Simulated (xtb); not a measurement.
Here is a job for xtb.
```
$ xtb mol.xyz --gfn 2 --chrg 1 --opt vtight --json

# file mol.xyz
5

P     -0.01052603    -0.07210913     0.13081773
H      0.01787175     1.18853082    -0.59549794
H      1.08907935    -0.62352238    -0.60697088
H     -1.03126887    -0.64185277    -0.61651223
H      0.03638349     0.10284117     1.60882336
```

Task: Give the total energy at the end of the optimisation at the level GFN2-xTB (xtb).

Result: -4.0782 Eh

Task: Give the HOMO-LUMO gap at the level GFN2-xTB.

Result: 8.49 eV
